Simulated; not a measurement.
H12O6Zn, charge +2, singlet, at a GFN2-xTB geometry (such geometries of metal compounds can be far from the true shape). Base run: HF/STO-3G.

The program was given this input:
Input:
```yaml
crystal:
  periodic: [false, false, false]
  atoms:
    - {symbol: Zn, position_ang: [-0.00000000, -0.00000000, 0.00000000]}
    - {symbol: O, position_ang: [-0.68794774, 1.64064429, -0.92214038]}
    - {symbol: H, position_ang: [-1.49271480, 1.70775651, -1.44990447]}
    - {symbol: H, position_ang: [-0.27738361, 2.51364239, -0.92277461]}
    - {symbol: O, position_ang: [1.57056726, 1.04144287, 0.68120766]}
    - {symbol: H, position_ang: [1.61931982, 1.52897791, 1.51224423]}
    - {symbol: H, position_ang: [2.42176999, 1.15066801, 0.24051186]}
    - {symbol: O, position_ang: [1.03700290, -0.48888826, -1.64345426]}
    - {symbol: H, position_ang: [1.60028365, -1.26373687, -1.75753068]}
    - {symbol: H, position_ang: [1.06793819, 0.00582109, -2.47109831]}
    - {symbol: O, position_ang: [-1.03700290, 0.48888826, 1.64345426]}
    - {symbol: H, position_ang: [-1.60028365, 1.26373687, 1.75753068]}
    - {symbol: H, position_ang: [-1.06793819, -0.00582109, 2.47109831]}
    - {symbol: O, position_ang: [-1.57056726, -1.04144287, -0.68120766]}
    - {symbol: H, position_ang: [-1.61931982, -1.52897791, -1.51224423]}
    - {symbol: H, position_ang: [-2.42176999, -1.15066801, -0.24051186]}
    - {symbol: O, position_ang: [0.68794774, -1.64064429, 0.92214038]}
    - {symbol: H, position_ang: [0.27738361, -2.51364239, 0.92277461]}
    - {symbol: H, position_ang: [1.49271480, -1.70775651, 1.44990447]}
basis:
  gaussian:
    orbitals: STO-3G
hamiltonian:
  xc: hf
total_charge: 2
```

Each row names what was changed in the base input (with any setting that the change needs).

| change | ΔE vs base (kcal/mol) | <S^2> |
|---|---|---|
| base | 0.000 | 0.000 |
| charge = 3; multiplicity = 2 | 31.88 | 0.751 |
| charge = 3; multiplicity = 4; reference = restricted open-shell | 101.2 | 3.750 |
| charge = 2; multiplicity = 5 | -35.36 | 6.006 |
| charge = 1; multiplicity = 2; reference = restricted open-shell | -103.2 | 0.750 |
| charge = 4; multiplicity = 1 | 564.9 | 0.000 |
| charge = 2; multiplicity = 3 | -113.6 | 2.002 |
| charge = 1; multiplicity = 2 | -103.4 | 0.750 |
| reference = unrestricted | -112.2 | 1.002 |
| charge = 3; multiplicity = 4 | 100.5 | 3.752 |

All states are at the same geometry, so the differences are vertical. Another spin state of an ion may lie lower. Anions depend strongly on diffuse functions, and one that lies above the neutral species isn't bound at this level. A row whose <S^2> is well above S(S+1) is a mixture of spin states.
